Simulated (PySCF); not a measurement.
Point groups of optimised structures. Method used: PySCF, PBE0-D3(BJ)/def2-SVP geometry optimisation, gas phase. The symmetry is that of the one conformer found, every atom within 0.08 Å of its image; none is proved a minimum here. The geometries of the anions come from a basis without diffuse functions.

Question: Point group, rotor type and polarity of `[CH3:1][C:2]([CH3:3])=[C:4]=[C:5]([CH3:6])[CH:7]=[O:8]` with C4–C5–C7–O8 180°, H–C1–C2–C3 58° (nearest H), H–C3–C2–C1 -58° (nearest H), H–C6–C5–C4 0° (nearest H)?

Answer: Cs; near-prolate asymmetric top; symmetry number 1; 2 operations, which sort the 18 atoms into 13 sets; dipole 3.96 D, in the ab plane, which is the mirror; A, B, C = 3799, 974.7, 942.9 MHz.

Question: `O=C1[C@H]2CC[C@@H]1CC2`: symmetry, top, dipole?

Answer: C2v; asymmetric top; symmetry number 2; 4 operations, which sort the 18 atoms into 7 sets; dipole 2.82 D, along a, the twofold axis; A, B, C = 2792, 2318, 2146 MHz.

Question: Point group, rotor type and polarity of `[I:1][Zn-2:2]([I:3])([I:4])[I:5]` (charge -2 and singlet state)?

Answer: Td; spherical top; symmetry number 12; 24 operations, which sort the 5 atoms into 2 sets; dipole about the centre of mass forbidden by symmetry (computed 0.02 D); heavy atoms equivalent by symmetry: I1/I3/I4/I5.

Question: What symmetry has `[CH2:1]=[CH:2][C@H:3]1[CH2:4]/[C:5](=[CH:6]\[CH3:7])[O:8]1` with C1–C2–C3–C4 127°?

Answer: C1; near-prolate asymmetric top; symmetry number 1; this conformer is chiral (no improper operation); dipole 2.06 D; A, B, C = 7323, 984.7, 931.4 MHz.

Cost: 4 timed runs behind this (PBE0-D3(BJ)/def2-SVP geometry optimisation; inputs of 5 to 18 atoms) took 34 to 58 s of wall time each, on 1 to 2 threads of Arm Neoverse V1 or Arm Neoverse V2 (where recorded). Some hosts were shared, so the times are rough.
